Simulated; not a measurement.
Br+, configuration [Ar] 3d10 4s1.5 4p4.5 (fractional occupations, a model configuration).

Method: Dirac Kohn-Sham, LDA (Slater exchange, Perdew-Wang correlation), spin-unpolarised, spherical densities, finite nucleus; open shells fill j = l - 1/2 first; Fermi nuclear charge, rms radius 4.1629 fm; computed with a radial shooting solver on a logarithmic mesh with Libxc functionals.

Energy parts (eV):
part                       energy
total                  -70819.761
kinetic                 72594.962
electron-nucleus      -170757.657
Hartree                 29750.741
exchange-correlation    -2407.807

Orbitals (lengths in bohr, moments of r in powers of bohr):
orbital  occ.  eigenvalue (eV)       <r^4>
1s1/2       2        -13303.13  0.00001567
2s1/2       2        -1741.676    0.003117
2p1/2       2        -1571.108    0.002140
2p3/2       4        -1523.697    0.002315
3s1/2       2        -249.0252      0.1964
3p1/2       2        -189.6977      0.2258
3p3/2       4        -182.8504      0.2431
3d3/2       4         -79.5144      0.3994
3d5/2       6         -78.4256      0.4105
4s1/2     1.5         -30.9519       14.39
4p1/2       2         -18.3222       30.84
4p3/2     2.5         -17.7283       33.29

The highest occupied level is 4p3/2 at -17.728 eV. The density falls to 0.001 e/bohr^3 at r = 3.84 bohr. The electron density at the nucleus is 4.414e+04 e/bohr^3.

Run time: the calculation behind this needed 0.09 s of wall time on one thread (processor not recorded).
